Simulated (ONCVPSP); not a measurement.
# Lr: ONCV pseudisation with PBEsol, scalar-relativistic reference atom.

Input for ONCVPSP 4.0.1:

```
# ATOM AND REFERENCE CONFIGURATION
# atsym  z   nc   nv     iexc    psfile
  Lr 103.00   13    3  -116133      upf
#
#   n    l    f
    1    0    2.00
    2    0    2.00
    2    1    6.00
    3    0    2.00
    3    1    6.00
    3    2   10.00
    4    0    2.00
    4    1    6.00
    4    2   10.00
    4    3   14.00
    5    0    2.00
    5    1    6.00
    5    2   10.00
    5    3   14.00
    6    0    2.00
    6    1    6.00
#
# PSEUDOPOTENTIAL AND OPTIMIZATION
# lmax
    3
#
#   l,   rc,      ep,       ncon, nbas, qcut
    0    1.90    0.00    3    7    5.60
    1    1.40    0.00    4    9    5.90
    2    1.75    0.10    4    9    5.40
    3    1.45    0.00    3    8   10.40
#
# LOCAL POTENTIAL
# lloc, lpopt,  rc(5),   dvloc0
    4    2    1.25    6.00
#
# VANDERBILT-KLEINMAN-BYLANDER PROJECTORs
# l, nproj, debl
    0    3    3.00
    1    1    0.40
    2    3    3.00
    3    1    1.40
#
# MODEL CORE CHARGE
# icmod, fcfact, rcfact
    2    0.25    0.80
#
# LOG DERIVATIVE ANALYSIS
# epsh1, epsh2, depsh
   -5.00    5.00    0.04
#
# OUTPUT GRID
# rlmax, drl
    6.00    0.01
#
# TEST CONFIGURATIONS
# ncnf
    4
# nvcnf
#   n    l    f
    5
    5    3   14.00
    6    0    2.00
    6    1    6.00
    7    0    2.00
    7    1    1.00
#
    4
    5    3   14.00
    6    0    2.00
    6    1    6.00
    7    0    2.00
#
    4
    5    3   14.00
    6    0    2.00
    6    1    6.00
    7    0    1.00
#
    5
    5    3   14.00
    6    0    2.00
    6    1    6.00
    7    0    2.00
    7    1    0.50
#
```

Command:

```bash
oncvpsp.x < Lr.dat > Lr.out
```

The program printed (shortened: citation, most of the input echo, consistency checks and plot data are left out):

```
ONCVPSP  (Optimized Norm-Conservinng Vanderbilt PSeudopotential)
scalar-relativistic version 4.0.1

#   n    l    f        energy (Ha)
    1    0    2.00    -5.6714687E+03
    2    0    2.00    -1.1104440E+03
    2    1    6.00    -8.7645543E+02
    3    0    2.00    -2.9070884E+02
    3    1    6.00    -2.2747267E+02
    3    2   10.00    -1.8272937E+02
    4    0    2.00    -7.9405812E+01
    4    1    6.00    -5.8896809E+01
    4    2   10.00    -4.1847104E+01
    4    3   14.00    -2.4936229E+01
    5    0    2.00    -1.9314886E+01
    5    1    6.00    -1.2680358E+01
    5    2   10.00    -6.7547514E+00
    5    3   14.00    -1.3810416E+00
    6    0    2.00    -3.5678419E+00
    6    1    6.00    -2.0384787E+00

Reference configufation results
  iterations    24
  all-electron total energy (Ha)   -3.75391083D+04

Begin loop to  construct optimized pseudo wave functions
and semi-local pseudopoentials for all angular momenta

WARNING wellstate: moderately localized bound state found for n= 7 l=  0
WARNING scattering state with energy  0.05000000
WARNING will be used for the first projector

   Wellstate for l =  0  n =  8
     eigenvalue =   0.0500
     asymptotic potential =   0.5500
     half-point radius =  2.9909

   Wellstate for l =  0  n = 10
     eigenvalue =   3.0500
     asymptotic potential =   3.5500
     half-point radius =  3.8039

Calculating optimized projector #   1

 for l=   0

    Fraction of norm inside rc  0.960528
    Optimizing pswf for qcut=   5.59 a_B^-1,  ecut=  15.62 Ha
    Residual kinetic energy error=  2.76D-05 Ha

    Energy error per electron        Cutoff
         Ha          eV             Ha
         0.01000     0.27211        8.10
         0.00100     0.02721       11.59
         0.00010     0.00272       14.12
         0.00001     0.00027       38.03

Calculating optimized projector #   2

 for l=   0

    Fraction of norm inside rc  0.054296
    Optimizing pswf for qcut=   5.59 a_B^-1,  ecut=  15.62 Ha
    Residual kinetic energy error=  5.24D-05 Ha

    Energy error per electron        Cutoff
         Ha          eV             Ha
         0.01000     0.27211        6.33
         0.00100     0.02721       11.60
         0.00010     0.00272       14.71
         0.00001     0.00027       36.65

Calculating optimized projector #   3

 for l=   0

    Fraction of norm inside rc  0.049119
    Optimizing pswf for qcut=   5.59 a_B^-1,  ecut=  15.62 Ha
    Residual kinetic energy error=  4.42D-04 Ha

    Energy error per electron        Cutoff
         Ha          eV             Ha
         0.01000     0.27211       10.89
         0.00100     0.02721       14.42
         0.00010     0.00272       23.59
         0.00001     0.00027       51.04

Calculating optimized projector #   1

 for l=   1

    Fraction of norm inside rc  0.466699
    Optimizing pswf for qcut=   5.91 a_B^-1,  ecut=  17.47 Ha
    Residual kinetic energy error=  3.87D-03 Ha

    Energy error per electron        Cutoff
         Ha          eV             Ha
         0.01000     0.27211       14.98
         0.00100     0.02721       41.67
         0.00010     0.00272      128.32
         0.00001     0.00027      147.14

WARNING wellstate: moderately localized bound state found for n= 6 l=  2
WARNING scattering state with energy  0.05000000
WARNING will be used for the first projector

   Wellstate for l =  2  n =  7
     eigenvalue =   0.0500
     asymptotic potential =   0.5500
     half-point radius =  3.1752

   Wellstate for l =  2  n =  9
     eigenvalue =   3.0500
     asymptotic potential =   3.5500
     half-point radius =  3.6153

   Wellstate for l =  2  n = 10
     eigenvalue =   6.0500
     asymptotic potential =   6.5500
     half-point radius =  3.4050

Calculating optimized projector #   1

 for l=   2

    Fraction of norm inside rc  0.101458
    Optimizing pswf for qcut=   5.41 a_B^-1,  ecut=  14.62 Ha
    Residual kinetic energy error=  1.61D-04 Ha

    Energy error per electron        Cutoff
         Ha          eV             Ha
         0.01000     0.27211        5.57
         0.00100     0.02721        7.57
         0.00010     0.00272       17.53
         0.00001     0.00027       89.91

Calculating optimized projector #   2

 for l=   2

    Fraction of norm inside rc  0.044416
    Optimizing pswf for qcut=   5.41 a_B^-1,  ecut=  14.62 Ha
    Residual kinetic energy error=  6.38D-04 Ha

    Energy error per electron        Cutoff
         Ha          eV             Ha
         0.01000     0.27211        8.05
         0.00100     0.02721       13.14
         0.00010     0.00272       28.19
         0.00001     0.00027       70.65

Calculating optimized projector #   3

 for l=   2

    Fraction of norm inside rc  0.039508
    Optimizing pswf for qcut=   5.41 a_B^-1,  ecut=  14.62 Ha
    Residual kinetic energy error=  6.24D-03 Ha

    Energy error per electron        Cutoff
         Ha          eV             Ha
         0.01000     0.27211       12.08
         0.00100     0.02721       30.65
         0.00010     0.00272      138.84
         0.00001     0.00027      160.00

Calculating optimized projector #   1

 for l=   3

    Fraction of norm inside rc  0.869719
    Optimizing pswf for qcut=  10.40 a_B^-1,  ecut=  54.05 Ha
    Residual kinetic energy error=  8.88D-05 Ha

    Energy error per electron        Cutoff
         Ha          eV             Ha
         0.01000     0.27211       42.66
         0.00100     0.02721       48.28
         0.00010     0.00272       54.40
         0.00001     0.00027      177.46

Construct Vanderbilt / Kleinmman-Bylander projectors

B matrix Hermiticity error, ll=   0
   1   2   -4.2609E-04
   1   3   -7.3710E-04
   2   3   -1.1364E-04

  Orthonormal projector coefficients  5.6027E+00  1.4057E+00 -4.4681E-01

B matrix Hermiticity error, ll=   2
   1   2   -1.4114E-04
   1   3    2.3672E-04
   2   3    1.3303E-04

  Orthonormal projector coefficients  1.7566E+01  2.7894E+00  1.0816E+00

Model core correction analysis
  based on d2Exc/dn_idn_j

d2excae - all-electron derivatives

   -1.623621D-02   -1.438535D-02   -1.030939D-02
   -1.438525D-02   -2.107922D-02   -1.697588D-02
   -1.030923D-02   -1.697577D-02   -2.074362D-02

d2excps - pseudofunction derivatives with no core correction

   -2.695144D-02   -2.203596D-02   -1.366520D-02
   -2.203543D-02   -2.748364D-02   -1.628183D-02
   -1.366509D-02   -1.628165D-02   -2.154782D-02

rms 2nd derivative error    5.744789E-03

amplitude prefactor, scale prefactor
    4.5945    1.3435

d2excps - pseudofunction derivatives with core correction

   -1.953339D-02   -1.639260D-02   -1.207325D-02
   -1.639260D-02   -1.674201D-02   -1.499736D-02
   -1.207310D-02   -1.499717D-02   -2.105764D-02

rms 2nd derivative error    2.401197E-03

Pseudoatom total energy -222.593376

Diagnostic tests using Vanderbilt-Kleinman-Bylander pseudopotentials
  1 or more projectors used as specified by nproj input data

   l    rcore       rmatch      e in        delta e   norm test  slope test

   0   1.9036420   1.9614407  -3.5678419   0.0000236   1.0002918   1.0002866
   0   1.9036420   1.9614407   0.0500000   0.0001225   1.0002833   1.0002833
   0   1.9036420   1.9614407   3.0500000   0.0000653   1.0004957   1.0004957

   1   1.4030988   1.4456999  -2.0384787  -0.0000130   1.0000005   1.0000454

   2   1.7507073   1.8038626   0.0500000   0.0000151   1.0002477   1.0002477
   2   1.7507073   1.8038626   3.0500000   0.0000294   1.0004964   1.0004964
   2   1.7507073   1.8038626   6.0500000   0.0003040   1.0005300   1.0005300

   3   1.4543741   1.4985321  -1.3810416  -0.0000960   0.9999641   0.9999182

 Testing for bound ghosts
   n   l    E NL Schr. Eq   E Basis Diag.   E Cutoff

   1   0       -3.567818       -3.567820     73.11

   2   1       -2.038492       -2.037533    153.14

   3   2       -0.868447       -0.862129    181.23

   4   3       -1.381138       -1.380793    140.42

 Testing for highly-localized positive-energy ghosts
       l    <radius>/rc     E Basis Diag.   E Cutoff

Test configuration 0

   n   l     f        eae           eps        diff
   1   0  2.0000-5671.46867180
   2   0  2.0000-1110.44401149
   2   1  6.0000 -876.45542946
   3   0  2.0000 -290.70883785
   3   1  6.0000 -227.47267118
   3   2 10.0000 -182.72937192
   4   0  2.0000  -79.40581207
   4   1  6.0000  -58.89680898
   4   2 10.0000  -41.84710394
   4   3 14.0000  -24.93622933
   5   0  2.0000  -19.31488632
   5   1  6.0000  -12.68035838
   5   2 10.0000   -6.75475139
   5   3 14.0000   -1.38104162   -1.38113763   -9.60D-05
   6   0  2.0000   -3.56784194   -3.56781839    2.36D-05
   6   1  6.0000   -2.03847874   -2.03849170   -1.30D-05

    Total energies and differences
      AE_ref= -3.75391083D+04  AE_tst= -3.75391083D+04  dif=  0.00D+00
      PS_ref= -2.22593376D+02  PS_tst= -2.22593376D+02  dif= -6.12D-10
      PSP excitation error=  6.12D-10

Test configuration 1

psatom: WARNING lschvkbb convergence error n,l,iter=   3   1  51
ea(ii),et,emin,emax -9.597665E-02 -8.637899E-02 -8.637899E-02 -8.637899E-02
run_config: WARNING for fully non-local PS atom, stg. 2
 WARNING no output for configuration 2

Test configuration 2

   n   l     f        eae           eps        diff
   1   0  2.0000-5670.80692208
   2   0  2.0000-1109.78541090
   2   1  6.0000 -875.79687952
   3   0  2.0000 -290.05273457
   3   1  6.0000 -226.81661932
   3   2 10.0000 -182.07326696
   4   0  2.0000  -78.74961482
   4   1  6.0000  -58.24060817
   4   2 10.0000  -41.19095139
   4   3 14.0000  -24.28030671
   5   0  2.0000  -18.65902710
   5   1  6.0000  -12.02423061
   5   2 10.0000   -6.09823648
   5   3 14.0000   -0.72579274   -0.72429932    1.49D-03
   6   0  2.0000   -2.91038690   -2.90898646    1.40D-03
   6   1  6.0000   -1.39002793   -1.39081862   -7.91D-04
   7   0  2.0000   -0.42337427   -0.42329582    7.84D-05

    Total energies and differences
      AE_ref= -3.75391083D+04  AE_tst= -3.75404545D+04  dif= -1.35D+00
      PS_ref= -2.22593376D+02  PS_tst= -2.23940267D+02  dif= -1.35D+00
      PSP excitation error=  7.07D-04

Test configuration 3

   n   l     f        eae           eps        diff
   1   0  2.0000-5671.12230704
   2   0  2.0000-1110.09952159
   2   1  6.0000 -876.11097024
   3   0  2.0000 -290.36583168
   3   1  6.0000 -227.12969572
   3   2 10.0000 -182.38636491
   4   0  2.0000  -79.06275089
   4   1  6.0000  -58.55374607
   4   2 10.0000  -41.50406984
   4   3 14.0000  -24.59333162
   5   0  2.0000  -18.97202873
   5   1  6.0000  -12.33734378
   5   2 10.0000   -6.41151219
   5   3 14.0000   -1.03864261   -1.03774228    9.00D-04
   6   0  2.0000   -3.22420688   -3.22330538    9.01D-04
   6   1  6.0000   -1.70050655   -1.70094511   -4.39D-04
   7   0  1.0000   -0.67087381   -0.67079921    7.46D-05

    Total energies and differences
      AE_ref= -3.75391083D+04  AE_tst= -3.75399090D+04  dif= -8.01D-01
      PS_ref= -2.22593376D+02  PS_tst= -2.23394551D+02  dif= -8.01D-01
      PSP excitation error=  4.53D-04

Test configuration 4

   n   l     f        eae           eps        diff
   1   0  2.0000-5670.70074080
   2   0  2.0000-1109.67940256
   2   1  6.0000 -875.69085858
   3   0  2.0000 -289.94689866
   3   1  6.0000 -226.71078536
   3   2 10.0000 -181.96743103
   4   0  2.0000  -78.64381353
   4   1  6.0000  -58.13480837
   4   2 10.0000  -41.08515498
   4   3 14.0000  -24.17452138
   5   0  2.0000  -18.55327908
   5   1  6.0000  -11.91847381
   5   2 10.0000   -5.99246833
   5   3 14.0000   -0.62011935   -0.61812441    1.99D-03
   6   0  2.0000   -2.80476931   -2.80292890    1.84D-03
   6   1  6.0000   -1.28456778   -1.28481042   -2.43D-04
   7   0  2.0000   -0.32913483   -0.32879264    3.42D-04
   7   1  0.5000   -0.14076166   -0.14140416   -6.42D-04

    Total energies and differences
      AE_ref= -3.75391083D+04  AE_tst= -3.75405438D+04  dif= -1.44D+00
      PS_ref= -2.22593376D+02  PS_tst= -2.24030078D+02  dif= -1.44D+00
      PSP excitation error=  1.19D-03
```

The run took about 6.5 s on one core of a shared server CPU.
